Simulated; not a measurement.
Reactions of `N[SiH](F)CCl`.

Calculated with an electronic-structure code (gas phase, PBE0-D4/def2-TZVP geometries, no zero-point term in ΔE). CCSD(T)/CBS adds triple-zeta CCSD(T) − MP2 to the extrapolated MP2 energy (def2 sets, frozen cores). This one scheme is used for every species. Double bonds are as drawn, so ΔE can hold a change between cis and trans. Functionals use def2-TZVPP. def2 core potentials past Kr. For Cd outer-core shells are correlated without core-valence functions, which leaves a few kJ/mol of doubt a bond. One conformer a species, not always the lowest.

| reaction | B2PLYP (kJ/mol) | ωB97M-V (kJ/mol) | PBE-D4 (kJ/mol) | CCSD(T)/CBS(def2) (kJ/mol) |
| --- | --- | --- | --- | --- |
| `N[SiH](F)CCl` + `N[SiH](O)O` → `N[Si@H](F)O[Si@@H](N)O` + `CCl` | -145 | -140 | -128 | -143 |
| `N[SiH](F)CCl` + `CS[SiH](N)O` → `N[Si@H](F)S[Si@@H](N)O` + `CCCl` | -107 | -107 | -114 | -109 |
| `N[SiH](F)CCl` + `[OH][Cd][O][SiH3]` → `O[SiH](F)CCl` + `[NH2][Cd][O][SiH3]` | -36 | -35 | -33 | -35 |
| `N[SiH](F)CCl` + `FC/C=C/[SiH3]` → `N[SiH]([SiH3])CCl` + `F/C=C\CF` | 240 | 237 | 205 | 241 |
| `N[SiH](F)CCl` + `C=CC=N` → `N=C[SiH](N)F` + `C=CCCl` | 18 | 19 | 20 | 18 |
| `N[SiH](F)CCl` + `[AlH3]` → `[AlH2][CH2]Cl` + `N[SiH2]F` | 0 | 5 | 3 | 3 |
| `N[SiH](F)CCl` + `C#CBN=C` → `C=N[SiH](F)CCl` + `C#CBN` | -14 | -16 | -6 | -16 |

Largest T1 diagnostic: 0.016, for `C#CBN=C`.

Wall times of runs on species here (4 to 14 atoms): PBE-D4/def2-TZVPP single point (22 runs), 0.4 to 13 s each on 2 to 4 threads, plus one NVIDIA H100 GPU for 2 of the runs; PBE0-D4/def2-TZVP vibrational analysis (16 runs), 6 s to 3.9 min each on 2 to 4 threads. They ran on various AMD EPYC, Arm Neoverse and Intel Xeon processors (where recorded). Some hosts and some GPUs were shared with other jobs. The program was a development build.
